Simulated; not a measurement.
Reactions of CH$_{10}$AlNSi$_{2}$ (`[NH2][Al]([SiH3])[CH2][SiH3]`).

Calculated with an electronic-structure code (gas phase, PBE0-D4/def2-TZVP geometries, no zero-point term in ΔE). CBS: MP2 limit from def2 TZ/QZ plus the TZ coupled-cluster correction, frozen cores. This one scheme is used for every species. Scalar relativity is left out up to krypton. Each species was taken in one conformer, which may not be the lowest.

```
                                                                               reaction  CCSD/CBS(def2) (eV)
              `[NH2][Al]([SiH3])[CH2][SiH3]` + H–F → `[NH2][Al]([F])[SiH3]` + `C[SiH3]`                -1.85
`[NH2][Al]([SiH3])[CH2][SiH3]` + `[F][ZnH]` → `[NH2][AlH][SiH3]` + `[F][Zn][CH2][SiH3]`                 0.18
             `[NH2][Al]([SiH3])[CH2][SiH3]` + `C#N` → `N#CC[SiH3]` + `[NH2][AlH][SiH3]`                 0.27
   `[NH2][Al]([SiH3])[CH2][SiH3]` + `O[SiH2]O` → `O[SiH2]OC[SiH3]` + `[NH2][AlH][SiH3]`                 1.42
           `[NH2][Al]([SiH3])[CH2][SiH3]` + CH₃OH → `C[O][Al]([NH2])[SiH3]` + `C[SiH3]`                -1.27
             `[NH2][Al]([SiH3])[CH2][SiH3]` + H₂O → `[NH2][Al]([OH])[CH2][SiH3]` + SiH₄                -1.35
 `[NH2][Al]([SiH3])[CH2][SiH3]` + `NCOCO` → `NCOC[SiH3]` + `[NH2][Al]([OH])[CH2][SiH3]`                -1.82
                   `[NH2][Al]([SiH3])[CH2][SiH3]` + H₂ → `[SiH3][CH2][AlH][SiH3]` + NH₃                 0.87
             `[NH2][Al]([SiH3])[CH2][SiH3]` + HCl → `[NH2][Al]([Cl])[CH2][SiH3]` + SiH₄                -1.73
                   `[NH2][Al]([SiH3])[CH2][SiH3]` + H₂ → `[NH2][AlH][CH2][SiH3]` + SiH₄                -0.17
```

**Question.** Give the CCSD(T)/CBS values in the same order. (Best estimate.)

**Answer.** Computed: -1.81, 0.18, 0.29, 1.43, -1.24, -1.32, -1.80, 0.91, -1.70, -0.11 eV.

Largest T1 diagnostic: 0.018, for `[F][ZnH]`.

Wall-clock times of runs on species here (2 to 15 atoms): PBE0-D4/def2-TZVP vibrational analysis (16 runs), 0.15 s to 3.4 min each on 2 to 4 threads; PBE0-D4/def2-TZVP relaxation (24 runs), 0.15 s to 2 min each on 2 to 4 threads, plus one NVIDIA H100 GPU for one of the runs. They ran on various AMD EPYC and Arm Neoverse processors (where recorded). Some hosts and some GPUs were shared with other jobs. The program was a development build.
